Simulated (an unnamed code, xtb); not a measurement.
PBE against PBE0 for [GeO2Cl]−, multiplicity 1. Each level is taken at its own relaxed geometries (xtb for GFN2-xTB; the unnamed code for the rest; where no basis is named, def2-TZVPD; DFT functionals carry a dispersion term only where D3 is named).

The structure compared is the lowest at PBE0 among those that both levels reach and that pass the checks made (modes over 15 cm⁻¹, clear bonding, no singlet with degenerate open orbitals and, where defined, T1 under 0.022 for singlets or 0.03 for open shells and <S²> within 0.1 of the pure value). Its geometry at PBE:

```xyz
4

Ge    -0.2864     0.0000     0.0000
O     -0.8580     0.0000     1.5776
O     -0.8580     0.0000    -1.5776
Cl     2.0024     0.0000     0.0000
```
Charge -1, spin multiplicity 1.

```
quantity                               GFN2-xTB    PBE  PBE0
-------------------------------------  --------  -----  ----
mean Cl–Ge bond (Å)                       2.214  2.289   [?]
mean O–Ge bond (Å)                        1.602  1.678   [?]
highest mode (cm⁻¹)                         902    920   [?]
harmonic zero-point energy (kcal/mol)      3.73   3.84   [?]
```

Question: Estimate the withheld PBE0 values from the levels shown.

Answer: 
- mean Cl–Ge bond (Å), PBE0: 2.247
- mean O–Ge bond (Å), PBE0: 1.654
- highest mode (cm⁻¹), PBE0: 980
- harmonic zero-point energy (kcal/mol), PBE0: 4.12

PBE − PBE0: mean Cl–Ge bond (Å) +0.041; mean O–Ge bond (Å) +0.024; highest mode (cm⁻¹) -60; harmonic zero-point energy (kcal/mol) -0.29.

The ab initio and DFT runs are restricted. Only some starts were tried; other isomers or loose complexes may lie lower. Modes are matched by rank, not by symmetry. 

PBE0 is itself an approximate functional, so these are differences between two approximations. Differences are taken before rounding.
Bonds are judged by distance (1.2 times the sum of covalent radii, 1.32 for bridging hydrogen, 1.5 where pieces are held stiffly; atoms across a flat four-ring of two O, N, S or halogen bridges, and doubly bridged s-block atoms, are not joined).
